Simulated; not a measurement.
Gas-phase electronic energies from the program, PBE0-D4/def2-TZVP geometries. CCSD(T)/CBS is the MP2 limit (def2-TZVPP, def2-QZVPP) plus CCSD(T) − MP2 in def2-TZVPP, frozen cores. DFT in def2-TZVPP. B3LYP here is the variant with VWN-RPA as its local correlation; programs differ in this. Each species was taken in one conformer, which may not be the lowest.

Consider the ligand exchange at the Si–O bond: `O=C[SiH](Cl)O[SiH3]` + `CO[Si](O)(O)O` → `CO[Si](O)(O)O[SiH3]` + `O=C[SiH](O)Cl`.

| level | ΔE (kJ/mol) | difference from CCSD(T)/CBS |
| --- | --- | --- |
| PBE-D4 | -9.2 | -1.2 |
| r2SCAN-D4 | -9.3 | -1.3 |
| PBE0-D4 | -9.4 | -1.4 |
| B3LYP-D4 | -8.9 | -0.9 |
| ωB97X-V | -8.9 | -0.9 |
| ωB97M-V | -8.9 | -0.9 |
| B2PLYP | -9.4 | -1.4 |
| PBE | -10.1 | -2.1 |
| r2SCAN | -9.3 | -1.3 |
| PBE0 | -10.2 | -2.2 |
| B3LYP | -10.5 | -2.5 |
| HF/def2-TZVPP | -10.8 | -2.8 |
| MP2/def2-TZVPP | -7.4 | 0.6 |
| SCS-MP2/def2-TZVPP | -7.4 | 0.6 |
| CCSD/def2-TZVPP | -8.6 | -0.6 |
| CCSD(T)/def2-TZVPP | -8.4 | -0.4 |
| HF/def2-QZVPP | -10.8 | -2.8 |
| MP2/def2-QZVPP | -7.2 | 0.8 |
| SCS-MP2/def2-QZVPP | -7.3 | 0.7 |
| HF/CBS(def2) | -10.8 | -2.8 |
| MP2/CBS(def2) | -7.0 | 1.0 |
| CCSD/CBS(def2) | -8.1 | -0.1 |
| CCSD(T)/CBS | -8.0 | 0 |

Largest T1 diagnostic among the species: 0.014.

CCSD(T)/CBS has its own doubt, a few kJ/mol and more with outer-core shells, so smaller differences from it don't rank the levels.

Wall-clock times of runs on species here (8 to 15 atoms): PBE-D4/def2-TZVPP single point (4 runs), 2.2 to 4.1 s each on 2 to 4 threads, plus one NVIDIA H100 GPU for one of the runs; PBE0-D4/def2-TZVP vibrational analysis (3 runs), 1.8 to 3.4 min each on 2 to 4 threads. They ran on various AMD EPYC, Arm Neoverse and Intel Xeon processors. The hosts and some GPUs were shared with other jobs. The program was a development build.
